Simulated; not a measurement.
The numbers below are computed, except where a source is named.
Species: Fm32+. Configuration: [Xe] 4f14. Code: a radial shooting solver on a logarithmic mesh with Libxc functionals. Model: scalar-relativistic Kohn-Sham, LB94 model potential, spin-polarised, spherical densities, finite nucleus; Fermi nuclear charge, rms radius 5.89 fm (estimated from 0.836 A^(1/3) + 0.57 fm).

Unscreened Slater integrals over Kohn-Sham orbitals (hartree). They are taken over the spin-up orbitals.

integral,value
"F0(5p,5p)",1.5264
"F2(5p,5p)",0.81985
"F0(5p,5s)",1.5934
"G1(5p,5s)",1.0452
"F0(5p,4f)",1.8639
"F2(5p,4f)",0.61681
"G2(5p,4f)",0.18398
"G4(5p,4f)",0.17443
"F0(5p,4d)",1.8503
"F2(5p,4d)",0.63790
"G1(5p,4d)",0.17939
"G3(5p,4d)",0.18391
"F0(5s,5s)",1.6759
"F0(5s,4f)",2.0074
"G3(5s,4f)",0.23352
"F0(5s,4d)",1.9912
"G2(5s,4d)",0.24694
"F0(4f,4f)",3.0521
"F2(4f,4f)",1.5992
"F4(4f,4f)",1.0389
"F6(4f,4f)",0.75853
"F0(4f,4d)",2.9449
"F2(4f,4d)",1.4667
"F4(4f,4d)",0.95145
"G1(4f,4d)",1.5623
"G3(4f,4d)",1.0558
"G5(4f,4d)",0.76895
"F0(4d,4d)",2.8921
"F2(4d,4d)",1.4753
"F4(4d,4d)",0.99905

The calculation behind this took 0.25 s (wall time) on one thread (processor not recorded).
